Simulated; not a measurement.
Mo(C(OH)H)(CO)5 (C6H2MoO6). Charge 0, multiplicity 3. Geometry r2SCAN-D4/def2-SVP; atoms count from 1.

Cartesian coordinates in Å:
```
Mo 0.022 0.362 -0.460
C -0.865 -0.818 1.181
O -1.151 -2.130 0.970
H -1.423 -0.344 2.007
H -1.804 -2.440 1.616
C 1.889 1.026 -0.669
O 2.986 1.376 -0.717
C 0.432 -1.362 -1.498
O 0.666 -2.317 -2.094
C -0.533 2.053 0.540
O -0.851 3.007 1.102
C 0.744 -0.509 1.275
O 1.415 -0.913 2.165
C -0.634 1.241 -2.214
O -0.895 1.770 -3.203
```

In the def2 sets Mo takes a core potential; there is no spin–orbit coupling. At PBE0-D4/def2-TZVP a singlet of charge 0 lies 1.73 eV below the triplet, each at its own geometry.

(1) Estimate the Mulliken populations from the PBE0/def2-TZVP orbitals of the program.

(2) Where does the spin sit?

(3) And the Mayer bond orders between heavy atoms (over 0.3)?

Results:

(1) 
```tsv
atom	charge (e)	spin (α − β)	d electrons
Mo1	0.13	0.71	4.71
C2	-0.11	0.54	–
O3	-0.33	0.15	–
H4	0.14	-0.01	–
H5	0.33	0.00	–
C6	0.12	0.00	–
O7	-0.09	0.03	–
C8	0.08	-0.01	–
O9	-0.08	0.02	–
C10	0.04	-0.01	–
O11	-0.09	0.01	–
C12	0.10	0.12	–
O13	-0.17	0.27	–
C14	0.01	0.07	–
O15	-0.08	0.11	–
```
Mulliken values depend strongly on the basis.

(2) Summed by element: Mo 0.71, C 0.70, O 0.59, H -0.01, of 2 unpaired in all. Largest on single atoms: Mo1 0.71, C2 0.54, O13 0.27.

(3) Mo1–C2 0.69 (2.21 Å); Mo1–C6 1.11 (1.99 Å); Mo1–C8 0.98 (2.05 Å); Mo1–C10 1.01 (2.04 Å); Mo1–C12 0.88 (2.07 Å); Mo1–C14 1.00 (2.07 Å); C2–O3 1.25 (1.36 Å); C2–C12 0.63 (1.64 Å); C6–O7 2.27 (1.15 Å); C8–O9 2.29 (1.15 Å); C10–O11 2.27 (1.15 Å); C12–O13 2.06 (1.18 Å); C14–O15 2.28 (1.15 Å).
